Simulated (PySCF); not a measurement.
# Spin-rotation constants: `C[C@H]([AlH2])[As](C)C`, C4H12AlAs

Molfile (atoms numbered from 1):
```
C4H12AlAs
     RDKit          3D

 18 17  0  0  0  0  0  0  0  0999 V2000
    1.7261   -1.2717    1.3411 C   0  0  0  0  0  0  0  0  0  0  0  0
    0.7807   -0.8663    0.2101 C   0  0  2  0  0  0  0  0  0  0  0  0
    1.2868    0.7138   -0.8331 Al  0  0  0  0  0  3  0  0  0  0  0  0
   -1.0081   -0.3678    0.9411 As  0  0  0  0  0  3  0  0  0  0  0  0
   -2.0672   -0.6289   -0.6943 C   0  0  0  0  0  0  0  0  0  0  0  0
   -0.8575    1.6119    0.8083 C   0  0  0  0  0  0  0  0  0  0  0  0
    2.6797   -1.6607    0.9479 H   0  0  0  0  0  0  0  0  0  0  0  0
    1.9803   -0.4178    1.9910 H   0  0  0  0  0  0  0  0  0  0  0  0
    1.2965   -2.0532    1.9915 H   0  0  0  0  0  0  0  0  0  0  0  0
    0.5675   -1.7297   -0.4448 H   0  0  0  0  0  0  0  0  0  0  0  0
    2.3636    1.7339   -0.2478 H   0  0  0  0  0  0  0  0  0  0  0  0
    0.6593    0.9801   -2.2753 H   0  0  0  0  0  0  0  0  0  0  0  0
   -2.1818   -1.7088   -0.8688 H   0  0  0  0  0  0  0  0  0  0  0  0
   -3.0679   -0.1955   -0.5516 H   0  0  0  0  0  0  0  0  0  0  0  0
   -1.5988   -0.1724   -1.5789 H   0  0  0  0  0  0  0  0  0  0  0  0
   -1.8151    2.0563    1.1183 H   0  0  0  0  0  0  0  0  0  0  0  0
   -0.0829    1.9825    1.4967 H   0  0  0  0  0  0  0  0  0  0  0  0
   -0.6679    2.0014   -0.2120 H   0  0  0  0  0  0  0  0  0  0  0  0
  1  2  1  0
  2  3  1  0
  2  4  1  0
  4  5  1  0
  4  6  1  0
  1  7  1  0
  1  8  1  0
  1  9  1  0
  2 10  1  6
  3 11  1  0
  3 12  1  0
  5 13  1  0
  5 14  1  0
  5 15  1  0
  6 16  1  0
  6 17  1  0
  6 18  1  0
M  END
```

Theory: PySCF 2.14.0, GIAO LDA/3-21G magnetisability, rotational g tensor and spin-rotation constants, non-relativistic, gas phase. Geometry: PBE0-D3(BJ)/def2-SVP.

The calculation is non-relativistic, which matters for the atoms heavier than Zn.

(1) Give the nuclear spin-rotation constants along the inertial axes (H = +C I·J) beside the isotropic shieldings.

## Answers

(1) Rotational constants 2.3017, 1.5109, 1.2540 GHz. A star marks the isotopologue with that one atom substituted, in its own axes.
| atom | isotope | Caa (kHz) | Cbb (kHz) | Ccc (kHz) | mean (kHz) | σ (ppm) |
| --- | --- | --- | --- | --- | --- | --- |
| Al3 | 27Al | 1.432 | 1.085 | 0.935 | 1.150 | 347.4 |
| As4 | 75As | 2.712 | 1.865 | 1.742 | 2.106 | 1661.8 |
| H7 | 1H | -0.026 | -0.151 | -0.115 | -0.097 | 30.5 |
| H8 | 1H | -0.255 | -0.157 | 0.018 | -0.131 | 30.4 |
| H9 | 1H | -0.155 | -0.030 | -0.150 | -0.112 | 30.8 |
| H10 | 1H | -0.258 | -0.182 | 0.013 | -0.142 | 31.4 |
| H11 | 1H | -0.067 | -0.101 | 0.000 | -0.056 | 24.9 |
| H12 | 1H | -0.160 | -0.002 | -0.030 | -0.064 | 24.8 |
| H13 | 1H | -0.264 | -0.116 | -0.037 | -0.139 | 31.1 |
| H14 | 1H | -0.041 | -0.150 | -0.135 | -0.109 | 31.3 |
| H15 | 1H | -0.137 | -0.077 | -0.118 | -0.111 | 30.3 |
| H16 | 1H | -0.056 | -0.165 | -0.124 | -0.115 | 31.5 |
| H17 | 1H | -0.191 | -0.165 | -0.037 | -0.131 | 30.9 |
| H18 | 1H | -0.204 | -0.061 | -0.119 | -0.128 | 30.8 |
| C1 | 13C* | 0.245 | 0.158 | 0.149 | 0.184 | 187.6 |
| C2 | 13C* | 0.242 | 0.196 | 0.142 | 0.193 | 184.2 |
| C5 | 13C* | 0.257 | 0.151 | 0.125 | 0.178 | 191.7 |

For the geometry as given, no vibrational averaging.

Run time: the PySCF run behind this (18 atoms in its input) needed 19 s (wall time) on one thread of Arm Neoverse N1, with a peak memory of 0.65 GiB. The host was shared with other jobs.
